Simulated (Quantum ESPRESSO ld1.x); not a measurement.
Values are calculated unless marked as measured or tabulated.
Task: Species: Ra2+. Configuration: [Rn]. Code: ld1.x of Quantum ESPRESSO 7.5. Model: scalar-relativistic Kohn-Sham, LDA (Slater exchange, VWN5 correlation), spin-polarised, spherical densities, point nucleus. Some entries of the table are withheld. Estimate them.

orbital  occ.  eigenvalue (Ry)  <r> (bohr)
1s          2       -7656.9273     0.01456
2s          2       -1408.0113     0.06119
2p          6       -1186.4164     0.05641
3s          2        -349.9304      0.1579
3p          6        -287.7167      0.1612
3d         10        -230.0820         (1)
4s          2         -86.4841      0.3440
4p          6         -66.1337      0.3690
4d         10         -44.4393      0.3845
4f         14         -20.9740      0.3877
5s          2         -18.7496         (2)
5p          6         -12.6520      0.8253
5d         10          -6.0096      0.9958
6s          2          -3.4964         (3)
6p          6          -2.1218       2.059
7s          0          -0.9306       3.866
6d          0          -0.8674       3.145
7p          0          -0.6262       4.900
5f          0          -0.6206       2.274

Result: 
(1) 3d <r> (bohr): 0.1463
(2) 5s <r> (bohr): 0.7309
(3) 6s <r> (bohr): 1.665

Cost: the calculation behind this took 0.92 s of wall time on one thread (processor not recorded).
